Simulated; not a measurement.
Results of a calculation; reference values are marked as such.
Species: the meitnerium ion Mt90+. Configuration: [Ar] 3d1 (the NIST ground configuration). Code: a radial shooting solver on a logarithmic mesh with Libxc functionals. Model: scalar-relativistic Kohn-Sham, PBE, spin-polarised, spherical densities, point nucleus; open shells are filled with parallel spins first (spin-orbit coupling, left out, can overturn this in heavy ions).

Unscreened Slater integrals over Kohn-Sham orbitals (hartree). They are taken over the spin-up orbitals.

F0(3d,3d): 8.7329
F2(3d,3d): 4.5229
F4(3d,3d): 2.9285
F0(3d,3p): 8.1728
F2(3d,3p): 3.9147
G1(3d,3p): 4.1796
G3(3d,3p): 2.8039
F0(3d,3s): 8.4589
G2(3d,3s): 3.6724
F0(3d,2p): 11.033
F2(3d,2p): 3.3420
G1(3d,2p): 3.1777
G3(3d,2p): 1.8258
F0(3p,3p): 7.8729
F2(3p,3p): 3.8883
F0(3p,3s): 8.0886
G1(3p,3s): 5.2216
F0(3p,2p): 10.468
F2(3p,2p): 2.7063
G0(3p,2p): 1.1185
G2(3p,2p): 1.2323
F0(3s,3s): 8.3480
F0(3s,2p): 10.827
G1(3s,2p): 1.2074
F0(2p,2p): 21.378
F2(2p,2p): 9.9546

Derived for the open shells (J is the average intra-shell exchange parameter used in DFT+U). 3d: Racah B = F2/49 - 5 F4/441 = 0.05910 hartree, C = 35 F4/441 = 0.2324 hartree, C/B = 3.93, F4/F2 = 0.647, J = (F2 + F4)/14 = 0.5322 hartree.

Time and hardware: the calculation behind this took 2.8 s of wall time on one thread of Arm Neoverse V2. The host was shared, so the time is rough.
